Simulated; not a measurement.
The numbers below are computed, except where a source is named.
Species: the bohrium ion Bh2+. Configuration: [Rn] 5f14 6d4 7s1. Level of theory: Dirac Kohn-Sham, BLYP, spin-unpolarised, spherical densities, point nucleus; open shells fill j = l - 1/2 first (a radial shooting solver on a logarithmic mesh with Libxc functionals).

Normalised radial functions P(r) = r R(r) (large component), r in bohr:

| r | 6p3/2 | 7s1/2 |
|---|---|---|
| 0.001022 | 0.0025 | 0.0462 |
| 0.001397 | 0.0043 | 0.0529 |
| 0.001893 | 0.0073 | 0.0589 |
| 0.002586 | 0.0125 | 0.0636 |
| 0.003532 | 0.0210 | 0.0650 |
| 0.004826 | 0.0347 | 0.0608 |
| 0.00654 | 0.0550 | 0.0485 |
| 0.008935 | 0.0851 | 0.0249 |
| 0.01221 | 0.1243 | -0.0102 |
| 0.01668 | 0.1674 | -0.0520 |
| 0.02278 | 0.1980 | -0.0861 |
| 0.03088 | 0.1874 | -0.0895 |
| 0.04218 | 0.1010 | -0.0403 |
| 0.05763 | -0.0672 | 0.0543 |
| 0.07873 | -0.2376 | 0.1272 |
| 0.1067 | -0.2430 | 0.0829 |
| 0.1458 | 0.0196 | -0.0827 |
| 0.1991 | 0.3382 | -0.1754 |
| 0.272 | 0.2545 | -0.0046 |
| 0.3687 | -0.2557 | 0.2289 |
| 0.5037 | -0.5334 | 0.1264 |
| 0.6881 | -0.0369 | -0.2532 |
| 0.9401 | 0.7334 | -0.3473 |
| 1.274 | 1.0096 | 0.0399 |
| 1.741 | 0.7332 | 0.5512 |
| 2.378 | 0.3212 | 0.7367 |
| 3.249 | 0.0819 | 0.5377 |
| 4.403 | 0.0113 | 0.2366 |
| 6.015 | 0.0006 | 0.0541 |
| 8.217 | 0.0000 | 0.0055 |

6p3/2: eigenvalue -55.341 eV, 4 radial nodes at r = 0.0515, 0.143, 0.321, 0.698 bohr, <r> = 1.40 bohr, 90 % of the charge inside 2.01 bohr. 7s1/2: eigenvalue -22.529 eV, 6 radial nodes at r = 0.0112, 0.0487, 0.126, 0.273, 0.561, 1.24 bohr, <r> = 2.60 bohr, 90 % of the charge inside 3.72 bohr.

The calculation behind this took 0.22 s of wall time on one thread (processor not recorded).
